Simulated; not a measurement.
Species: BPH$_{3}$ (charge -1, singlet). 
Geometry from a B3LYP-D3(BJ)/def2-TZVP optimisation:
```xyz
5

B     -0.4366    -0.7697    -1.1062
H      0.3490    -1.7016    -1.1904
P      0.1375     0.3107     0.2871
H     -0.9201     1.0489     0.8672
H      0.6912    -0.1591     1.5470
```
Charge -1, spin multiplicity 1.

Basis-set convergence of Hartree-Fock and MP2 correlation energies (hartree) with the program. Correlated levels leave the core frozen; radicals and triplets are spin-unrestricted; no spin-orbit term is included. No relativistic terms. This anion needs diffuse functions, which these sets lack.

```csv
basis,functions,E(HF),"E(corr, MP2)"
def2-SVP,47,-366.92451,-0.21422
def2-TZVPP,115,-367.08092,-0.27652
def2-QZVPP,217,[?],[?]
```

Q: Fill in the missing entries.

A: 
- def2-QZVPP, E(HF): -367.09355
- def2-QZVPP, E(corr, MP2): -0.29710
